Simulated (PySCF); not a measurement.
## TDDFT excited states: C3H9B2N2P

Compound: C₃H₉B₂N₂P.
InChI=1S/C3H9B2N2P/c1-2-3-4(8)5(6)7/h1H,3,6-8H2

Computed, not measured: PySCF, TDDFT PBE0/def2-SVPD, vertical, gas phase, core orbitals frozen in the response. Geometry: GFN2-xTB, one conformer, isolated molecule.

| state | λ (nm) | E (eV) | f | \|μ\| (D) | main configurations (H = HOMO, L = LUMO) |
| --- | --- | --- | --- | --- | --- |
| S1 | 291.6 | 4.25 | 0.032 | 1.41 | H→L (96%) |
| S2 | 280.0 | 4.43 | 0.023 | 1.16 | H-1→L (81%) |
| S3 | 265.2 | 4.68 | 0.0020 | 0.33 | H-2→L (82%), H-1→L (9%) |
| S4 | 243.0 | 5.10 | 0.018 | 0.97 | H-3→L (93%) |
| S5 | 219.1 | 5.66 | 0.049 | 1.51 | H-4→L (85%) |
| S6 | 210.7 | 5.88 | 0.0007 | 0.18 | H→L+1 (88%), H→L+2 (9%) |
| S7 | 201.3 | 6.16 | 0.057 | 1.56 | H-5→L (95%) |
| S8 | 195.6 | 6.34 | 0.030 | 1.13 | H-1→L+1 (79%), H→L+2 (10%) |

Triplets, Tamm–Dancoff:

```csv
state,E (eV),λ (nm),"main configurations (H = HOMO, L = LUMO)"
T1,3.48,356.3,"H-1→L (71%), H-2→L (12%), H→L (11%)"
T2,3.88,319.8,"H→L (86%), H-1→L (11%)"
T3,4.15,299.0,"H-2→L (45%), H-4→L (30%), H-1→L (14%)"
```

The lowest singlet lies at 4.25 eV (292 nm, ultraviolet) and is of moderate strength; its leading configuration is HOMO→LUMO (96%). The strongest level in the table is S7 at 6.16 eV (201 nm, f = 0.057). Löwdin shares by element: HOMO nitrogen 72%, boron 8% or more (atoms not listed hold the other 21%); LUMO boron 53%, phosphorus 16%, carbon 10% or more (atoms not listed hold the other 20%). Weighted by f, the mean energy of these states is 5.49 eV. Orbital energies (eV): HOMO-3 -7.71, HOMO-2 -7.54, HOMO-1 -7.22, HOMO -6.84, LUMO -1.53, LUMO+1 0.18, LUMO+2 0.70. Of the 8 states listed, 6 reach f = 0.01 and none stays under 0.0005. Only the lowest 8 singlets were computed, as vertical energies without vibronic structure.

The run took 1.7 min (with the writing of density and orbital grids) on Arm Neoverse N1, one thread (shared host), and the process peaked at 0.95 GiB of memory.
